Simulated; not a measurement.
`CCB(F)CC` + H–F → `CCB(F)F` + `CC` at 600 K and 1 bar (ligand exchange at a B–C bond).

Isolated molecules relaxed with PBE0-D4/def2-TZVP; ΔE leaves out vibrations. CCSD(T)/CBS is the MP2 limit (def2-TZVPP, def2-QZVPP) plus CCSD(T) − MP2 in def2-TZVPP, frozen cores. This one scheme is used for every species. One conformer a species, not always the lowest.

```tsv
species	CCSD(T)/CBS energy (Eh)	H − E (kJ/mol)	S (J/(mol·K))
`CCB(F)CC`	-282.89838	436.4	487.2
H–F	-100.39570	42.3	194.0
`CCB(F)F`	-303.63268	250.0	402.8
`CC`	-79.71954	228.8	274.9
```

H − E and S are ideal-gas, rigid-rotor, harmonic terms from PBE0-D4/def2-TZVP, for one conformer and one mirror image of each species. 1 Eh = 2625.50 kJ/mol, R = 8.31446 J/(mol·K).

**Question.** By hand: ΔE, ΔH, ΔS and ΔG.

**Answer.** ΔE = (-303.63268) + (-79.71954) − (-282.89838) − (-100.39570) = -0.05814 Eh = -152.6 kJ/mol. Δ(H − E) = 250.0 + 228.8 − 436.4 − 42.3 = 0.1, so ΔH = -152.5 kJ/mol. ΔS = 402.8 + 274.9 − 487.2 − 194.0 = -3.5 J/(mol·K). ΔG = -152.5 − 600 × (-3.5)/1000 = -150.4 kJ/mol.

**Question.** By hand: the equilibrium constant, and the temperature at which ΔG would vanish if ΔH and ΔS stayed fixed.

**Answer.** log₁₀ K = −ΔG/(RT ln 10) = 13.1. ΔG = 0 at ΔH/ΔS = 43571 K, far beyond where these terms or the molecules hold.

The number of gas molecules stays the same, so ΔS is small and ΔH decides. A doubt of 5 kJ/mol in ΔE shifts log₁₀ K by 0.4 here. Other conformers and mirror images would add mixing entropy, several J/(mol·K) or more a flexible species. Modes under 60 cm⁻¹, often nearly free rotors, make the harmonic entropy too high. These are equilibria of isolated gas molecules and say nothing of rates. Largest T1 diagnostic: 0.011 (customary marks: 0.02 for closed shells, 0.045 for open ones).

Wall-clock times of runs on species here (2 to 16 atoms): PBE0-D4/def2-TZVPP single point (4 runs), 0.15 to 3.3 s each on 2 to 4 threads; MP2/def2-QZVPP single point (2 runs), 19 to 30 s each on 4 threads; CCSD(T)/def2-TZVPP single point (4 runs), 0.25 s to 5.1 min each on 2 to 4 threads; CCSD(T)/def2-QZVPP single point (2 runs), 0.75 s to 4.8 min each on 2 threads. They ran on Arm Neoverse V1 or Intel Xeon 6975P-C (where recorded). Some hosts were shared, and the program was a development build.
